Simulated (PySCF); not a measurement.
## Static response to an electric field

Species: Cu(py)Br, C5H5BrCuN (singlet state).
Cartesian coordinates in Å at the PBE0-D3(BJ)/def2-SVP level; atoms count from 1:
```xyz
13
C5H5BrCuN angstrom
Cu    -0.1911    0.1902   -2.7817
N     -0.0570    0.0569   -0.8762
C      0.7712   -0.8333   -0.3081
C      0.8954   -0.9615    1.0694
C      0.1330   -0.1367    1.8926
C     -0.7263    0.7871    1.3030
C     -0.7917    0.8519   -0.0830
H      1.3512   -1.4615   -0.9884
H      1.5830   -1.7008    1.4836
H      0.2078   -0.2130    2.9798
H     -1.3439    1.4553    1.9053
H     -1.4528    1.5624   -0.5847
Br    -0.3481    0.3508   -4.9894
```

Level: CAM-B3LYP/def2-SVPD (PySCF), static field, nuclei fixed, core orbitals frozen in the response. The polarisability tensor in these axes (au):

```
x    88.18 -16.86   3.21
y   -16.86  90.67  -3.12
z     3.21  -3.12 150.49
```

**Question.** Diagonalise the tensor; give its mean and Δα, where Δα² is half the sum of the squared differences of the eigenvalues.

**Answer.** Principal values 72.53, 105.88 and 150.93 au; mean 109.78 au = 16.27 Å³ = 18.10 × 10⁻⁴⁰ C²·m²/J; Δα = 68.15 au (62 % of the mean).

**Question.** What is the dipole moment, and where does it point?

**Answer.** (0.77, -0.78, 10.90) D, 10.95 D in size, pointing from the negative to the positive side. Measured along this direction, the outermost atoms are Br13 at the negative end and H10 at the positive end.

**Question.** Estimate the molar refractivity from the static electronic polarisability.

**Answer.** Lorentz–Lorenz: R = (4π/3)N_A α = 2.5225 cm³/(mol·Å³) × 16.27 Å³ = 41.0 cm³/mol, in the limit of long wavelengths.

**Question.** Form Σ f/ω² (atomic units) for the 15 lowest TDDFT singlets, given as eV and f, and set it beside the mean polarisability, which is this sum over all singlets: 4.04, 0.0018; 4.19, 0.0000; 4.23, 0.0949; 4.87, 0.0008; 4.89, 0.0002; 4.90, 0.0004; 4.94, 0.0000; 5.03, 0.0003; 5.07, 0.0218; 5.13, 0.0212; 5.53, 0.0027; 5.60, 0.0493; 5.71, 0.0000; 5.75, 0.0000; 5.80, 0.0047.

**Answer.** They add up to 6.62 au, 6.0 % of the 109.78 au; the largest single term is 3.93 au, from the state at 4.23 eV. Terms in order: 0.08, 0.00, 3.93, 0.03, 0.01, 0.01, 0.00, 0.01, 0.63, 0.60, 0.07, 1.16, 0.00, 0.00, 0.10 au. Higher excitations give the rest. The strengths listed sum to 0.198.

**Question.** Give the eigenvalues of the traceless quadrupole moment Θ = ½Σq(3rr − r²1), origin at the centre of nuclear charge.

**Answer.** -8.78, 1.62, 7.16 D·Å. The values depend on the origin, since the dipole doesn't vanish. The electronic extent ⟨r²⟩ about the same centre is 2641 bohr², a root-mean-square distance of 2.64 Å for the 106 electrons.

**Question.** What depolarisation ratio follows for Rayleigh scattering of linearly polarised light, taking the static tensor?

**Answer.** ρ = 3Δα²/(45ᾱ² + 4Δα²) = 13935.2/(542317 + 18580.3) = 0.0248.

**Question.** In a dilute gas of rigid molecules at 273 K, how does the orientational term μ²/3kT compare with the electronic polarisability?

**Answer.** In Gaussian units μ²/3kT = 1061.31 Å³ against 16.27 Å³, a ratio of 65.24; the Debye molar polarisation (4π/3)N_A(α + μ²/3kT) is 2718.2 cm³/mol, leaving out the vibrational part.

Geometry: PBE0-D3(BJ)/def2-SVP; no solvent, vibrations or thermal averaging. The calculation is non-relativistic, for bromine too.

Time and hardware: the TDDFT CAM-B3LYP/def2-SVPD run behind this (13 atoms in its input) needed 4 min of wall time on one thread of Intel Xeon at 2.5 GHz, with a peak memory of 1.4 GiB. The host was shared, so the time is rough.
